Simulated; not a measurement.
Values are calculated unless marked as measured or tabulated.
Question: Successive ionisation energies (eV) of one element, from differences of total energies of ions in their ground configurations, starting at charge 88: 14730.8, 31100, 31596, 32094, 32593, 33092, 33590, 39178, 39632, 155694, 157509. Level of theory: scalar-relativistic Kohn-Sham, PBE, spin-unpolarised, spherical densities, point nucleus (a radial shooting solver on a logarithmic mesh with Libxc functionals). Which element is it?

Answer: Einsteinium (Z = 99). The first species listed is Es88+ in [Ne] 3s1, the last Es98+ in 1s1.

Timing: 11 timed runs behind this took 0.02 to 0.05 s of wall time each (median 0.04 s), on one thread (processor not recorded).
